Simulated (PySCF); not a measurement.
## Telling isomers of C$_{6}$H$_{4}$F$_{2}$O$_{2}$ apart by NMR

Computed data (PySCF): NMR shieldings at PBE0/pcSseg-1/GIAO, geometry: GFN2-xTB. Isolated molecule, non-relativistic Hamiltonian, fast rotation and ring inversion assumed for equivalent nuclei, a single conformation.

Scale: 1H and 13C vs TMS (reference shieldings calculated alike). Splittings of carbon signals by F and P are missing where no couplings were computed. Where no couplings were computed, multiplicities follow the n + 1 count of equivalent neighbours, and m marks all less simple cases (inequivalent or close neighbours, rings, F or P nearby). Shifts are as computed. Against solution values, carbons near 30 ppm lie about +3 ppm off and those near 130 ppm about +5 ppm (rms about the fit 2.1 ppm; single classes can miss by 10 ppm). Of 1328 compounds with measured shifts, 309 miss one by over three times the rms of a fit or turn the order of signals round; such compounds aren't used in these exercises. Signals without a measured value on file couldn't be tested in this way; 1H shifts scatter by 0.2 ppm about their fit, and single ones miss by 0.5 ppm.

(1) Tabulate the signals of `O=c1cc(C(F)F)cco1`, `O=C1C=C(C(F)F)C(=O)C1` and their relative energies.

(2) What is the quickest way to tell O=c1cc(C(F)F)cco1 from O=C1C=C(C(F)F)C(=O)C1?

Results:

(1) 
```tsv
SMILES	carbon types	δC	δH	E rel. (kcal/mol)
O=c1cc(C(F)F)cco1	2×C 4×CH	162.8, 162.0, 155.8, 119.4, 118.1, 107.4	7.83 (d, 1H), 6.69 (m, 1H), 6.65 (m, 1H), 6.16 (m, 1H)	0.0
O=C1C=C(C(F)F)C(=O)C1	3×C 2×CH 1×CH2	204.7, 204.4, 162.2, 154.6, 113.0, 44.2	7.60 (m, 1H), 7.13 (m, 1H), 2.91 (s, 2H)	3.6
```

Energies are electronic energies at PBE0/pcSseg-1 on these geometries, without zero-point or thermal terms, each for the one conformer computed, which needn't be the lowest.

(2) Both give the same number of carbon signals, but DEPT or the intensities differ. The first has a unsaturated ring CH at 162.0 ppm, the second an sp3 CH2 α to a carbonyl at 44.2 ppm. Their most deshielded carbons lie at 162.8 and 204.7 ppm.

Run times: of two timed runs behind this (PBE0/pcSseg-1 NMR shielding; inputs of 14 atoms), the shorter needed 31 s of wall time and the longer 36 s, on one thread of Arm Neoverse V2 or Intel Xeon Platinum 8488C. The hosts were shared with other jobs, which can slow a run.
